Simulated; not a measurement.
Consider the substitution at a C–B bond: `BC[SiH3]` + `C#CO` → `C#COC[SiH3]` + BH₃.

Program: an electronic-structure code. Geometries: PBE0-D4/def2-TZVP. ΔE: electronic, gas phase. CBS: MP2 limit from def2 TZ/QZ plus the TZ coupled-cluster correction, frozen cores. This one scheme is used for every species. DFT in def2-TZVPP. One conformer a species, not always the lowest.

| level | ΔE (kJ/mol) |
| --- | --- |
| BHLYP | 123.6 |
| HF/CBS(def2) | 113.2 |

Question: What does CCSD(T)/CBS give? (Estimate.)

Answer: The calculation gave: +128.4 kJ/mol. The listed levels differ from it by -4.8, -15.2 kJ/mol.

Largest T1 diagnostic among the species: 0.013.

The D4 term adds −3.4 kJ/mol with B3LYP and −2.2 kJ/mol with PBE0; it sums over pairs of atoms, weighted by their polarisabilities, and B3LYP, whose exchange is more repulsive, gets the larger term. In def2-TZVPP, CCSD(T) changes the Hartree–Fock value by +12.5 kJ/mol (the triples alone add +0.0 kJ/mol) and MP2 changes it by +17.4 kJ/mol. At CCSD(T), def2-SVP lies −7.8 kJ/mol from the extrapolated value and def2-TZVPP −2.6 kJ/mol.

B3LYP here is the variant with VWN-RPA as its local correlation; programs differ in this.

CCSD(T)/CBS has its own doubt, a few kJ/mol and more with outer-core shells, so smaller differences from it don't rank the levels.

Wall-clock times of runs on species here (4 to 11 atoms): CCSD(T)/def2-SVP single point (4 runs), 0.3 to 4.3 s each; PBE0-D4/def2-TZVP vibrational analysis (4 runs), 3.5 s to 2.4 min each. They ran on 2 to 4 threads of Arm Neoverse V1 or Arm Neoverse V2 (where recorded). Some hosts were shared, so the times are rough. The program was a development build.
